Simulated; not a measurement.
Reaction (cleavage of the B–Si bond): `C[SiH2][BH][ZnH]` + CH₃OH → `CO[BH][ZnH]` + `C[SiH3]`

Gas-phase electronic energies from the program, PBE0-D4/def2-TZVP geometries. CCSD(T)/CBS is the MP2 limit (def2-TZVPP, def2-QZVPP) plus CCSD(T) − MP2 in def2-TZVPP, frozen cores. This one scheme is used for every species. Functionals use def2-TZVPP. B3LYP here is the variant with VWN-RPA as its local correlation; programs differ in this. Scalar relativity is left out up to krypton. One conformer a species, not always the lowest.

| level | ΔE (kcal/mol) | difference from CCSD(T)/CBS |
| --- | --- | --- |
| PBE-D4 | -37.1 | 0.8 |
| r2SCAN-D4 | -38.3 | -0.4 |
| PBE0-D4 | -36.6 | 1.3 |
| B3LYP-D4 | -39.5 | -1.6 |
| ωB97X-V | -38.4 | -0.5 |
| ωB97M-V | -39.6 | -1.7 |
| B2PLYP | -40.5 | -2.6 |
| PBE | -37.6 | 0.3 |
| r2SCAN | -38.5 | -0.6 |
| PBE0 | -37.1 | 0.8 |
| B3LYP | -40.4 | -2.5 |
| HF/def2-TZVPP | -39.5 | -1.6 |
| MP2/def2-TZVPP | -40.0 | -2.1 |
| SCS-MP2/def2-TZVPP | -40.2 | -2.3 |
| CCSD/def2-TZVPP | -38.3 | -0.4 |
| CCSD(T)/def2-TZVPP | -38.6 | -0.7 |
| HF/def2-QZVPP | -39.7 | -1.8 |
| MP2/def2-QZVPP | -39.6 | -1.7 |
| SCS-MP2/def2-QZVPP | -39.8 | -1.9 |
| HF/CBS(def2) | -39.8 | -1.9 |
| MP2/CBS(def2) | -39.2 | -1.3 |
| CCSD/CBS(def2) | -37.5 | 0.4 |
| CCSD(T)/CBS | -37.9 | 0 |

Largest T1 diagnostic among the species: 0.016.

The D4 term adds +0.9 kcal/mol with B3LYP and +0.5 kcal/mol with PBE0; it sums over pairs of atoms, weighted by their polarisabilities, and B3LYP, whose exchange is more repulsive, gets the larger term.

Wall times of runs on species here (6 to 11 atoms): PBE0-D4/def2-TZVPP single point (4 runs), 0.7 to 4 s each on 2 to 4 threads; r2SCAN-D4/def2-TZVPP single point (4 runs), 1.4 to 6.5 s each on 2 to 4 threads; wB97M-V/def2-TZVPP single point (4 runs), 2.7 to 15 s each on 2 to 4 threads; CCSD(T)/def2-QZVPP single point, 87 s on 2 threads. They ran on Arm Neoverse V1 or Arm Neoverse V2 (where recorded). Some hosts were shared with other jobs. The program was a development build.
